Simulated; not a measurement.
Relaxation of C2H8Ga2 (intended: SMILES [CH3][GaH][CH2][GaH2]; torsions set: C1-Ga2-C3-Ga4 = 120 deg, H5-C1-Ga2-C3 = -120 deg, Ga2-C3-Ga4-H11 = -60 deg). Method: B3LYP (VWN5)-D3(BJ)/def2-TZVP, restricted.

Input:
```yaml
crystal:
  periodic: [false, false, false]
  atoms:
    - { symbol: C, position_ang: [0.9205, 1.4752, 1.4873] }
    - { symbol: Ga, position_ang: [-0.0957, -0.1687, 0.9041] }
    - { symbol: C, position_ang: [-0.9062, -0.1679, -0.9527] }
    - { symbol: Ga, position_ang: [-0.2215, -1.5834, -2.0507] }
    - { symbol: H, position_ang: [1.966, 1.2273, 1.7272] }
    - { symbol: H, position_ang: [0.8295, 2.2712, 0.7367] }
    - { symbol: H, position_ang: [0.4513, 1.8432, 2.4308] }
    - { symbol: H, position_ang: [-1.0903, -0.7997, 2.075] }
    - { symbol: H, position_ang: [-2.0006, -0.1707, -0.8949] }
    - { symbol: H, position_ang: [-0.6221, 0.8216, -1.3951] }
    - { symbol: H, position_ang: [1.413, -1.6009, -2.3369] }
    - { symbol: H, position_ang: [-0.644, -3.147, -1.7309] }
basis:
  gaussian: { orbitals: def2-TZVP }
hamiltonian:
  xc: b3lyp5
  dispersion: d3bj
magnetization:
  spin_polarized: false
relax:
  f_tol: 0.004
  max_steps: 150
  escape_saddle: false
```

Output:

```
[...]
the calculation of the forces begins
reference -106955.25642789 eV, -3930.5331768483 hartree; 41, 41 occupied and 165, 165 virtual orbitals, 1518 factors
relax step  27: F+E_penalty+E_count = -106955.65402964 eV  Δ(F+E_penalty+E_count) = -5.272e-5 eV  max|allowed force component| = 1.334e-2 eV/Å  Δτ_max = 0.0083 Å  (32 SCF iters, accepted)
these checks for a lower state are left out or cut short: starts, cluster_reference, orbital_swaps, neighbouring_geometries, increment
integrals: 0.17 GiB planned
1518 factors; their error is unknown
mean field: 1.47 GiB planned
mean field -106955.25615381 eV, -3930.5331667762 hartree, gradient 1.6e-5 eV, S^2 0.000000; 0 other end points of the search recorded, 0 dependent functions left out
the calculation of the forces begins
reference -106955.25648085 eV, -3930.5331787944 hartree; 41, 41 occupied and 165, 165 virtual orbitals, 1518 factors
relax step  28: F+E_penalty+E_count = -106955.65406642 eV  Δ(F+E_penalty+E_count) = -3.678e-5 eV  max|allowed force component| = 7.514e-3 eV/Å  Δτ_max = 0.0071 Å  (32 SCF iters, accepted)
these checks for a lower state are left out or cut short: starts, cluster_reference, orbital_swaps, neighbouring_geometries, increment
integrals: 0.17 GiB planned
1518 factors; their error is unknown
mean field: 1.47 GiB planned
mean field -106955.25624004 eV, -3930.5331699451 hartree, gradient 1.6e-5 eV, S^2 0.000000; 0 other end points of the search recorded, 0 dependent functions left out
the calculation of the forces begins
reference -106955.25656700 eV, -3930.5331819607 hartree; 41, 41 occupied and 165, 165 virtual orbitals, 1518 factors
relax step  29: F+E_penalty+E_count = -106955.65409055 eV  Δ(F+E_penalty+E_count) = -2.413e-5 eV  max|allowed force component| = 8.533e-3 eV/Å  Δτ_max = 0.0178 Å  (31 SCF iters, accepted)
these checks for a lower state are left out or cut short: starts, cluster_reference, orbital_swaps, neighbouring_geometries, increment
integrals: 0.17 GiB planned
1518 factors; their error is unknown
mean field: 1.47 GiB planned
mean field -106955.25632502 eV, -3930.5331730678 hartree, gradient 1.6e-5 eV, S^2 0.000000; 0 other end points of the search recorded, 0 dependent functions left out
the calculation of the forces begins
reference -106955.25665193 eV, -3930.5331850816 hartree; 41, 41 occupied and 165, 165 virtual orbitals, 1518 factors
relax step  30: F+E_penalty+E_count = -106955.65409903 eV  Δ(F+E_penalty+E_count) = -8.477e-6 eV  max|allowed force component| = 1.874e-2 eV/Å  Δτ_max = 0.0326 Å  (30 SCF iters, accepted)
these checks for a lower state are left out or cut short: starts, cluster_reference, orbital_swaps, neighbouring_geometries, increment
integrals: 0.17 GiB planned
1518 factors; their error is unknown
mean field: 1.47 GiB planned
mean field evaluation 224: about -106954.9718 eV, gradient 3.3e-1 eV
mean field -106955.25633451 eV, -3930.5331734168 hartree, gradient 2.2e-5 eV, S^2 0.000000; 0 other end points of the search recorded, 0 dependent functions left out
the calculation of the forces begins
reference -106955.25666141 eV, -3930.5331854299 hartree; 41, 41 occupied and 165, 165 virtual orbitals, 1518 factors
relax step  31: F+E_penalty+E_count = -106955.65412149 eV  Δ(F+E_penalty+E_count) = -2.246e-5 eV  max|allowed force component| = 9.565e-3 eV/Å  Δτ_max = 0.0027 Å  (23 SCF iters, accepted)
these checks for a lower state are left out or cut short: starts, cluster_reference, orbital_swaps, neighbouring_geometries, increment
integrals: 0.17 GiB planned
1518 factors; their error is unknown
mean field: 1.47 GiB planned
mean field -106955.25634610 eV, -3930.5331738424 hartree, gradient 1.6e-5 eV, S^2 0.000000; 0 other end points of the search recorded, 0 dependent functions left out
the calculation of the forces begins
reference -106955.25667297 eV, -3930.5331858547 hartree; 41, 41 occupied and 165, 165 virtual orbitals, 1518 factors
relax step  32: F+E_penalty+E_count = -106955.65413326 eV  Δ(F+E_penalty+E_count) = -1.177e-5 eV  max|allowed force component| = 3.239e-3 eV/Å  Δτ_max = 0.0081 Å  (32 SCF iters, accepted)
these checks for a lower state are left out or cut short: starts, cluster_reference, orbital_swaps, neighbouring_geometries, increment
integrals: 0.17 GiB planned
1518 factors; their error is unknown
mean field: 1.47 GiB planned
mean field -106955.25636550 eV, -3930.5331745557 hartree, gradient 1.6e-5 eV, S^2 0.000000; 0 other end points of the search recorded, 0 dependent functions left out
the calculation of the forces begins
reference -106955.25669237 eV, -3930.5331865679 hartree; 41, 41 occupied and 165, 165 virtual orbitals, 1518 factors
relax step  33: F+E_penalty+E_count = -106955.65414477 eV  Δ(F+E_penalty+E_count) = -1.151e-5 eV  max|allowed force component| = 2.575e-3 eV/Å  Δτ_max = 0.0190 Å  (31 SCF iters, accepted)
these checks for a lower state are left out or cut short: starts, cluster_reference, orbital_swaps, neighbouring_geometries, increment
integrals: 0.17 GiB planned
1518 factors; their error is unknown
mean field: 1.47 GiB planned
mean field -106955.25632547 eV, -3930.5331730845 hartree, gradient 1.6e-5 eV, S^2 0.000000; 0 other end points of the search recorded, 0 dependent functions left out
the calculation of the forces begins
reference -106955.25665259 eV, -3930.5331851059 hartree; 41, 41 occupied and 165, 165 virtual orbitals, 1518 factors
relax step  34: F+E_penalty+E_count = -106955.65406958 eV  Δ(F+E_penalty+E_count) = +7.520e-5 eV  max|allowed force component| = 2.486e-2 eV/Å  Δτ_max = 0.0511 Å  (30 SCF iters, rejected (line search))
these checks for a lower state are left out or cut short: starts, cluster_reference, orbital_swaps, neighbouring_geometries, increment
integrals: 0.17 GiB planned
1518 factors; their error is unknown
mean field: 1.47 GiB planned
mean field evaluation 256: about -106955.2564 eV, gradient 1.6e-5 eV
mean field -106955.25638129 eV, -3930.5331751356 hartree, gradient 1.6e-5 eV, S^2 0.000000; 0 other end points of the search recorded, 0 dependent functions left out
the calculation of the forces begins
reference -106955.25670823 eV, -3930.5331871507 hartree; 41, 41 occupied and 165, 165 virtual orbitals, 1518 factors
relax step  35: F+E_penalty+E_count = -106955.65414388 eV  Δ(F+E_penalty+E_count) = +8.901e-7 eV  max|allowed force component| = 7.562e-3 eV/Å  Δτ_max = 0.0249 Å  (31 SCF iters, rejected (line search))
these checks for a lower state are left out or cut short: starts, cluster_reference, orbital_swaps, neighbouring_geometries, increment
integrals: 0.17 GiB planned
1518 factors; their error is unknown
mean field: 1.47 GiB planned
mean field -106955.25637705 eV, -3930.5331749801 hartree, gradient 1.6e-5 eV, S^2 0.000000; 0 other end points of the search recorded, 0 dependent functions left out
the calculation of the forces begins
reference -106955.25670394 eV, -3930.5331869928 hartree; 41, 41 occupied and 165, 165 virtual orbitals, 1518 factors
relax step  36: F+E_penalty+E_count = -106955.65414904 eV  Δ(F+E_penalty+E_count) = -4.266e-6 eV  max|allowed force component| = 2.719e-3 eV/Å  Δτ_max = 0.0120 Å  (32 SCF iters, accepted)
integrals: 0.17 GiB planned
1518 factors; their error is unknown
mean field: 1.47 GiB planned
mean field -106955.25637705 eV, -3930.5331749801 hartree, gradient 2.3e-5 eV, S^2 0.000000; 1 other end points of the search recorded, 0 dependent functions left out
the calculation of the forces begins
reference -106955.25670394 eV, -3930.5331869928 hartree; 41, 41 occupied and 165, 165 virtual orbitals, 1518 factors
Total energy: -106955.65447592 eV, -3930.5478048437 hartree
Atom 0 at     0.955559     1.386895     1.458082 Å, force    -0.000451    -0.000078    -0.000101 eV/Å
Atom 1 at    -0.486987     0.102965     1.010543 Å, force     0.001081    -0.000139     0.000061 eV/Å
Atom 2 at    -1.021100    -0.183530    -0.874662 Å, force    -0.000054    -0.000057    -0.001171 eV/Å
Atom 3 at     0.039532    -1.552286    -1.808275 Å, force     0.001387    -0.000314     0.002719 eV/Å
Atom 4 at     1.772240     0.867761     1.966752 Å, force    -0.000226     0.000015    -0.000120 eV/Å
Atom 5 at     1.354818     1.880390     0.571901 Å, force     0.000120    -0.000139    -0.000030 eV/Å
Atom 6 at     0.584798     2.149349     2.147373 Å, force    -0.000081    -0.000051    -0.000007 eV/Å
Atom 7 at    -1.204691    -0.728324     2.144365 Å, force    -0.000124     0.000094     0.000055 eV/Å
Atom 8 at    -2.069936    -0.485517    -0.890611 Å, force    -0.000490     0.000202     0.000093 eV/Å
Atom 9 at    -0.881520     0.765612    -1.397767 Å, force    -0.000284     0.000253     0.000169 eV/Å
Atom 10 at     1.390117    -1.149312    -2.511610 Å, force    -0.000290     0.000242    -0.000790 eV/Å
Atom 11 at    -0.432931    -3.053802    -1.816190 Å, force    -0.000589    -0.000028    -0.000877 eV/Å
Dipole moment:    -0.058991     0.198732    -0.008356 e Å
```

Vibrations at the relaxed geometry, end of the output:

```
Atom 4 at     1.772240     0.867761     1.966752 Å, force    -0.000253     0.000010    -0.000080 eV/Å
Atom 5 at     1.354818     1.880390     0.571901 Å, force     0.000115    -0.000117    -0.000074 eV/Å
Atom 6 at     0.584798     2.149349     2.147373 Å, force    -0.000078    -0.000066     0.000001 eV/Å
Atom 7 at    -1.204691    -0.728324     2.144365 Å, force    -0.000108     0.000103     0.000078 eV/Å
Atom 8 at    -2.069936    -0.485517    -0.890611 Å, force    -0.000475     0.000233     0.000061 eV/Å
Atom 9 at    -0.881520     0.765612    -1.397767 Å, force    -0.000291     0.000290     0.000093 eV/Å
Atom 10 at     1.390117    -1.149312    -2.511610 Å, force    -0.000295     0.000274    -0.000744 eV/Å
Atom 11 at    -0.432930    -3.053802    -1.816190 Å, force    -0.000563    -0.000074    -0.000906 eV/Å
Dipole moment:    -0.058999     0.198727    -0.008365 e Å
Vibrations: 33.08 40.10 102.09 108.47 162.54 388.20 421.65 469.60 545.32 558.27 589.85 642.61 689.99 717.25 757.83 780.15 875.01 936.01 1231.65 1378.46 1454.95 1458.04 1916.61 1933.66 1938.19 3024.75 3037.09 3087.64 3110.60 3114.87 cm⁻¹, zero-point energy 2.201001 eV
```

Outcome: the intended bonds are there; minimum. Bonds are judged by distance (1.2 times the sum of covalent radii, 1.32 for bridging hydrogen, 1.5 where pieces are held stiffly; atoms across a flat four-ring of two O, N, S or halogen bridges, and doubly bridged s-block atoms, are not joined).
